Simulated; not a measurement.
Th4+, 86 electrons, occupied as [Rn]. Method: scalar-relativistic Kohn-Sham, LDA (Slater exchange, Perdew-Wang correlation), spin-polarised, spherical densities, point nucleus; computed with a radial shooting solver on a logarithmic mesh with Libxc functionals.

Radial electron density D(r) = 4 pi r^2 rho(r):

| r (bohr) | D(r) (e/bohr) |
|---|---|
| 0.0006435 | 10.90 |
| 0.0008651 | 16.34 |
| 0.001163 | 24.17 |
| 0.001551 | 34.73 |
| 0.002086 | 49.17 |
| 0.002782 | 66.76 |
| 0.00374 | 87.47 |
| 0.005029 | 108.0 |
| 0.006707 | 123.3 |
| 0.009017 | 129.1 |
| 0.01212 | 123.5 |
| 0.01617 | 114.6 |
| 0.02174 | 118.5 |
| 0.02923 | 144.8 |
| 0.03898 | 172.5 |
| 0.05241 | 167.6 |
| 0.0699 | 141.7 |
| 0.09398 | 149.5 |
| 0.1264 | 167.6 |
| 0.1685 | 127.8 |
| 0.2266 | 101.9 |
| 0.3046 | 119.5 |
| 0.4063 | 84.85 |
| 0.5463 | 43.72 |
| 0.7345 | 34.57 |
| 0.9796 | 21.27 |
| 1.317 | 11.15 |
| 1.757 | 6.919 |
| 2.362 | 2.542 |
| 3.175 | 0.3654 |
| 4.235 | 0.01721 |
| 5.694 | 0.0001590 |

D(r) has 4 maxima, at r = 0.00895, 0.0436, 0.121, 0.302 bohr, and minima at 0.0179, 0.0769, 0.216 bohr, inside which lie 1.85, 10.83, 30.08 electrons.

The run behind this took 0.29 s of wall time on one thread (processor not recorded).
